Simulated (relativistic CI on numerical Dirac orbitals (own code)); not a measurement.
**Radial parameters of Hs⁴⁴⁺**

Computed by Dirac-Coulomb-Breit CI, separate exchange-only KLI orbitals for each configuration, QED by a radiative potential, unscaled Slater integrals (own radial code, finite nucleus).

Slater integrals F^k, G^k are unscaled and averaged over j, outside the closed core [Kr] 4d10; ζ comes from projecting the Hamiltonian with its Breit term on Σ l·s of the shell.

- 4f14 5s2 5p2: F^2(5p,5p) = 208660, ζ(5p) = 1.1376e+06 cm⁻¹; <r>(5p) = 0.4943, <r^2>(5p) = 0.2744 (bohr units).
- 4f14 5s 5p3: F^2(5p,5p) = 208700, G^1(5s,5p) = 261300, ζ(5p) = 1.1346e+06 cm⁻¹; <r>(5s) = 0.453, <r^2>(5s) = 0.2292, <r>(5p) = 0.4941, <r^2>(5p) = 0.2742 (bohr units).
- 4f14 5s2 5p 5d: ζ(5p) = 1.1391e+06, F^2(5p,5d) = 198960, G^1(5p,5d) = 244810, G^3(5p,5d) = 156940, ζ(5d) = 117560 cm⁻¹; <r>(5p) = 0.4943, <r^2>(5p) = 0.2744, <r>(5d) = 0.5294, <r^2>(5d) = 0.3158 (bohr units).

Averages of the first 10 configurations, taken without configuration mixing, which lowers the lowest level and can move excited configurations by several eV; other configurations of the list can lie among them:

| Configuration | Parity | States | Average energy above the lowest level (eV) |
| --- | --- | --- | --- |
| 4f14 5s2 5p2 | even | 15 | 281.1 |
| 4f14 5s 5p3 | odd | 40 | 526.6 |
| 4f14 5s2 5p 5d | odd | 60 | 534.5 |
| 4f14 5p4 | even | 15 | 781.3 |
| 4f14 5s2 5d2 | even | 45 | 790.6 |
| 4f14 5s2 5p 5f | even | 84 | 748.9 |
| 4f14 5s 5p2 5d | even | 300 | 776.2 |
| 4f14 5s2 5p 5g | odd | 108 | 938.5 |
| 4f14 5s2 5f2 | even | 91 | 1217.2 |
| 4f14 5s 5p2 5f | odd | 420 | 991.1 |

Time and hardware: the run behind this took 0.95 s on one thread (processor not recorded).
